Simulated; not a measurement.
Reactions of `[SiH3][GaH][Cl]`.

Program: an electronic-structure code. Geometries: PBE0-D4/def2-TZVP. ΔE: electronic, gas phase. CBS: MP2 limit from def2 TZ/QZ plus the TZ coupled-cluster correction, frozen cores. This one scheme is used for every species. Functionals use def2-TZVPP. For Ga, Se outer-core shells are correlated without core-valence functions, which leaves a few kJ/mol of doubt a bond. Scalar relativity is left out up to krypton. Each species was taken in one conformer, which may not be the lowest.

```csv
reaction,PBE0-D4 (kJ/mol),ωB97M-V (kJ/mol)
`[SiH3][GaH][Cl]` + `C[Se][GaH][F]` → `C[Se][GaH][Cl]` + `[F][GaH][SiH3]`,0,0
`[SiH3][GaH][Cl]` + `[SiH3][CH2][AlH][S][SiH3]` → `[SiH3][S][GaH][SiH3]` + `[SiH3][CH2][AlH][Cl]`,-19,-20
`[SiH3][GaH][Cl]` + NH₃ → `[NH2][GaH][SiH3]` + HCl,83,81
`[SiH3][GaH][Cl]` + `NBS` → `[NH2][GaH][SiH3]` + `SBCl`,112,112
`[SiH3][GaH][Cl]` + `N=C=O` → `O=C=[N][GaH][Cl]` + SiH₄,-53,-64
`[SiH3][GaH][Cl]` → `[Cl][GaH2]` + `[SiH2]`,275,250
```

Problem. Give the CCSD(T)/CBS values in the same order. (Best estimate.)

Solution. The program gave: -1, -24, 75, 103, -66, 259 kJ/mol.

Largest T1 diagnostic: 0.018, for `N=C=O`.

Wall-clock times of runs on species here: PBE0-D4/def2-TZVP vibrational analysis (17 runs), 0.9 s to 5.4 min each. They ran on 2 to 4 threads of various AMD EPYC, Arm Neoverse and Intel Xeon processors (where recorded), plus one NVIDIA H100 GPU for one of the runs. Some shared hosts and GPUs; development build.
